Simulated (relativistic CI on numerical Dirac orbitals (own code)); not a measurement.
**Level scheme of Ac78+**

These numbers are calculated, not measured: Dirac-Coulomb-Breit CI, orbitals from a KLI potential per configuration, model QED (radiative potential, 1s self-energy scaled to tabulated hydrogen-like ionisation energies), unscaled Slater integrals (own radial code, finite nucleus).

Configuration list (outside the closed core [Ne]): 3s, 3p, 3d, 4s, 4p, 4d, 4f, 5s, 5p, 5d, 5f, 5g, 6s, 6p, 6d. Levels of other configurations are missing.

The lowest level is 3s 2S_1/2, with 100 % of that term; Hund's rules for 3s give 2S with J = 1/2, in agreement.

| No. | Configuration | Term | J | E (Ry) | % | Next component (%) | Lifetime (s) | jj configuration (%) |
| --- | --- | --- | --- | --- | --- | --- | --- | --- |
| 1 | 3s | 2S | 1/2 | 0.000 | 100 |  |  | 3s (100) |
| 2 | 3p | 2P° | 1/2 | 15.908 | 100 |  | 1.51e-11 | 3p1/2 (100) |
| 3 | 3p | 2P° | 3/2 | 83.027 | 100 |  | 9.45e-14 | 3p3/2 (100) |
| 4 | 3d | 2D | 3/2 | 100.265 | 100 |  | 1.27e-13 | 3d3/2 (100) |
| 5 | 3d | 2D | 5/2 | 114.804 | 100 |  | 1.88e-12 | 3d5/2 (100) |
| 6 | 4s | 2S | 1/2 | 377.726 | 100 |  | 5.77e-15 | 4s (100) |
| 7 | 4p | 2P° | 1/2 | 384.245 | 100 |  | 4.85e-15 | 4p1/2 (100) |
| 8 | 4p | 2P° | 3/2 | 411.736 | 100 |  | 1.04e-14 | 4p3/2 (100) |
| 9 | 4d | 2D | 3/2 | 418.265 | 100 |  | 4.00e-15 | 4d3/2 (100) |
| 10 | 4d | 2D | 5/2 | 424.544 | 100 |  | 3.67e-15 | 4d5/2 (100) |
| 11 | 4f | 2F° | 5/2 | 427.826 | 100 |  | 1.73e-15 | 4f5/2 (100) |
| 12 | 4f | 2F° | 7/2 | 430.604 | 100 |  | 1.81e-15 | 4f7/2 (100) |
| 13 | 5s | 2S | 1/2 | 544.948 | 100 |  | 7.33e-15 | 5s (100) |
| 14 | 5p | 2P° | 1/2 | 548.200 | 100 |  | 6.15e-15 | 5p1/2 (100) |
| 15 | 5p | 2P° | 3/2 | 561.999 | 100 |  | 1.20e-14 | 5p3/2 (100) |
| 16 | 5d | 2D | 3/2 | 565.189 | 100 |  | 5.29e-15 | 5d3/2 (100) |
| 17 | 5d | 2D | 5/2 | 568.424 | 100 |  | 5.04e-15 | 5d5/2 (100) |
| 18 | 5f | 2F° | 5/2 | 570.058 | 100 |  | 3.28e-15 | 5f5/2 (100) |
| 19 | 5f | 2F° | 7/2 | 571.488 | 100 |  | 3.44e-15 | 5f7/2 (100) |
| 20 | 5g | 2G | 7/2 | 571.710 | 100 |  | 5.81e-15 | 5g7/2 (100) |
| 21 | 5g | 2G | 9/2 | 572.554 | 100 |  | 5.92e-15 | 5g9/2 (100) |
| 22 | 6s | 2S | 1/2 | 633.159 | 100 |  | 1.04e-14 | 6s (100) |
| 23 | 6p | 2P° | 1/2 | 635.003 | 100 |  | 8.72e-15 | 6p1/2 (100) |
| 24 | 6p | 2P° | 3/2 | 642.875 | 100 |  | 1.59e-14 | 6p3/2 (100) |
| 25 | 6d | 2D | 3/2 | 644.674 | 100 |  | 7.62e-15 | 6d3/2 (100) |
| 26 | 6d | 2D | 5/2 | 646.548 | 100 |  | 7.46e-15 | 6d5/2 (100) |

Energies count from the lowest computed level; ° marks odd parity; lifetimes are radiative, by E1, M1, E2, M2 decay to levels of this space only. Filled j subshells are mostly left out of the jj labels.

The mean weight of the leading LS term, summed over parents, in these 26 levels is 100 %, and that of the leading jj configuration (from the same eigenvectors) 100 %.

At this charge energies of transitions that change n are usually good to better than 1 %, and those within a shell (Δn = 0) to a few per cent.

Timing: the run behind this took 1.1 s on one thread (processor not recorded).
